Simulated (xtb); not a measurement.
H₄Si₂ (SMILES [SiH][SiH3]), singlet, at a GFN2-xTB geometry, atoms displaced at random by about 0.06 Å a coordinate; GFN2-xTB (xtb).

Starting point, a job that works:

Here is a job for xtb.
```
$ xtb mol.xyz --gfn 2 --chrg 0 --uhf 0 --ohess --json

# file mol.xyz
6

Si    -0.35333564     0.78831097     0.78532386
H      0.40837995     2.12306077     0.09538602
Si     0.14935491    -0.86245763    -0.53444758
H      0.88999512    -0.83931465    -1.84506230
H     -1.14960792    -1.32305720    -1.02642889
H      0.85889797    -1.77184545     0.25982092
```

It converges to -5.42436 Eh.

Edit:
```diff
-$ xtb mol.xyz --gfn 2 --chrg 0 --uhf 0 --ohess --json
+$ xtb mol.xyz --gfn 2 --chrg 0 --uhf 0 --ohess --optimise --json
```

### Question
What happens when this is run?

### Answer
An option is misspelt. The program ignores the option; the run is otherwise unchanged.

Edit:
```diff
-$ xtb mol.xyz --gfn 2 --chrg 0 --uhf 0 --ohess --json
+$ xtb mol.xyz --gfn 3 --chrg 0 --uhf 0 --ohess --json
```

### Question
What happens when this is run?

### Answer
--gfn 3 names no method. The program accepts it and gives the same energy as the correct input, -5.42436 Eh, so here the slip does no harm.

Edit:
```diff
-$ xtb mol.xyz --gfn 2 --chrg 0 --uhf 0 --ohess --json
+$ xtb mol.xyz --gfn 2 --chrg 0 --uhf 0 --ohess --alpb tfh --json
```

### Question
What happens when this is run?

### Answer
The solvent name is misspelt. The program stops before any SCF cycle: `-1- solv_model_loadInternalParam: solvent: 'tfh' is not parametrized`.
